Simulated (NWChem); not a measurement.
Molecule: CH3NOSi; SMILES C1=N[SiH2]O1

```xyz
7

C     -0.0651    -1.1705     0.0000
N     -1.1655    -0.4803     0.0000
Si    -0.0360     0.9101     0.0000
O      1.1122    -0.4463     0.0000
H      0.0412    -2.2763     0.0000
H      0.0574     1.7454     1.2387
H      0.0574     1.7454    -1.2387
```
Atoms are numbered in this order, from 1.

Structure relaxed at the PBE-D3(BJ)/def2-SVP level. B3LYP is NWChem's, with the RPA form of VWN correlation.

Symmetry labels are those of Cs in the frame above (b1 and b2, or b-type labels, depend on it).

Q: List the 6 lowest vertical singlet excitations from B3LYP/def2-SVP, full TDDFT (NWChem).

A: 
| state | energy (eV) | oscillator strength | symmetry | leading excitation (squared amplitude) |
|---|---|---|---|---|
| S1 | 5.46 | 0.001 | a" | HOMO → LUMO+1 (0.99) |
| S2 | 5.84 | 0.007 | a' | HOMO → LUMO (0.99) |
| S3 | 5.92 | 0.003 | a" | HOMO−1 → LUMO (0.99) |
| S4 | 6.60 | 0.051 | a' | HOMO−1 → LUMO+1 (0.89) |
| S5 | 7.60 | 0.001 | a" | HOMO−2 → LUMO+1 (0.98) |
| S6 | 7.62 | 0.003 | a' | HOMO → LUMO+2 (0.93) |
